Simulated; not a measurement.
Problem. The mean radii <r> (bohr) of the occupied orbitals of an atom or ion are listed with their occupations. Calculated with a radial shooting solver on a logarithmic mesh with Libxc functionals: Dirac Kohn-Sham, PBEsol, spin-unpolarised, spherical densities, finite nucleus; Fermi nuclear charge, rms radius of each element as measured or else 0.836 A^(1/3) + 0.57 fm.

orbital     occ.      <r>
1s1/2          2  0.01017
2s1/2          2  0.04173
2p1/2          2  0.03253
2p3/2          4  0.04556
3s1/2          2   0.1103
3p1/2          2   0.1021
3p3/2          4   0.1253
3d3/2          4   0.1069
3d5/2          6   0.1133
4s1/2          2   0.2369
4p1/2          2   0.2324
4p3/2          4   0.2751
4d3/2          4   0.2667
4d5/2          6   0.2782
4f5/2          6   0.2577
4f7/2          8   0.2631
5s1/2          2   0.4706
5p1/2          2   0.4789
5p3/2          4   0.5640
5d3/2          4   0.5994
5d5/2          6   0.6255
6s1/2          2   0.9756
6p1/2    1.66667    1.047
5f5/2          6   0.7427
5f7/2          8   0.7610
6p3/2    3.33333    1.290
7s1/2          1    2.615
6d3/2          4    1.795
6d5/2          6    1.972

Name the element and its charge. Open shells, if any, are shared by 2j + 1.

Solution. Z = 110, darmstadtium, charge 0: Ds in [Hg] 5f14 6p5 6d10 7s1. The 1s radius gives Z: for a bare nucleus <r> = (2 gamma + 1)/(2Z) with gamma = sqrt(1 - (Z/c)^2), 0.009967 bohr for Z = 110, and screening makes it slightly larger (0.01017 here). The occupations add up to 110, and the charge is Z minus that.

Cost: the run behind this needed 0.25 s on one thread (processor not recorded).
